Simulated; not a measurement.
Reactions of `[SiH3]C1NCS1`.

Program: an electronic-structure code. Geometries: PBE0-D4/def2-TZVP. ΔE: electronic, gas phase. CCSD(T)/CBS adds triple-zeta CCSD(T) − MP2 to the extrapolated MP2 energy (def2 sets, frozen cores). This one scheme is used for every species. Functionals use def2-TZVPP. B3LYP here is the variant with VWN-RPA as its local correlation; programs differ in this. For Ga outer-core shells are correlated without core-valence functions, which leaves a few kJ/mol of doubt a bond. Scalar relativity is left out up to krypton. Each species was taken in one conformer, which may not be the lowest.

```json
{"reaction": "`[SiH3]C1NCS1` + CH₃OH → `CO[SiH3]` + `C1NCS1`", "PBE0-D4 (kJ/mol)": "-92", "B3LYP-D4 (kJ/mol)": "-100", "ωB97X-V (kJ/mol)": "-101", "CCSD(T)/CBS(def2) (kJ/mol)": "-96"}
{"reaction": "`[SiH3]C1NCS1` + `C[SiH](N)S` → `C[SiH](S)N[SiH3]` + `C1NCS1`", "PBE0-D4 (kJ/mol)": "-67", "B3LYP-D4 (kJ/mol)": "-70", "ωB97X-V (kJ/mol)": "-70", "CCSD(T)/CBS(def2) (kJ/mol)": "-68"}
{"reaction": "`[SiH3]C1NCS1` + `OCO` → `OCO[SiH3]` + `C1NCS1`", "PBE0-D4 (kJ/mol)": "-80", "B3LYP-D4 (kJ/mol)": "-87", "ωB97X-V (kJ/mol)": "-88", "CCSD(T)/CBS(def2) (kJ/mol)": "-84"}
{"reaction": "`[SiH3]C1NCS1` + `F[SiH]1[CH2][GaH]1` → `F[Si@H]1[GaH][C@@H]1[SiH3]` + `C1NCS1`", "PBE0-D4 (kJ/mol)": "-41", "B3LYP-D4 (kJ/mol)": "-38", "ωB97X-V (kJ/mol)": "-39", "CCSD(T)/CBS(def2) (kJ/mol)": "-39"}
{"reaction": "`[SiH3]C1NCS1` + `C=COC=O` → `C=COC(=O)[SiH3]` + `C1NCS1`", "PBE0-D4 (kJ/mol)": "-9", "B3LYP-D4 (kJ/mol)": "-10", "ωB97X-V (kJ/mol)": "-10", "CCSD(T)/CBS(def2) (kJ/mol)": "-6"}
{"reaction": "`[SiH3]C1NCS1` + `COB(O)S` → `COB(S)O[SiH3]` + `C1NCS1`", "PBE0-D4 (kJ/mol)": "-91", "B3LYP-D4 (kJ/mol)": "-101", "ωB97X-V (kJ/mol)": "-98", "CCSD(T)/CBS(def2) (kJ/mol)": "-96"}
```

Largest T1 diagnostic: 0.016, for `C=COC(=O)[SiH3]`.

Wall-clock times of runs on species here (6 to 14 atoms): PBE0-D4/def2-TZVPP single point (14 runs), 1 to 5.5 s each on 2 to 4 threads, plus one NVIDIA H100 GPU for 2 of the runs; PBE0-D4/def2-TZVP vibrational analysis (8 runs), 29 s to 4.4 min each on 2 to 4 threads. They ran on various AMD EPYC, Arm Neoverse and Intel Xeon processors (where recorded). Some hosts and some GPUs were shared, so the times are rough. The program was a development build.
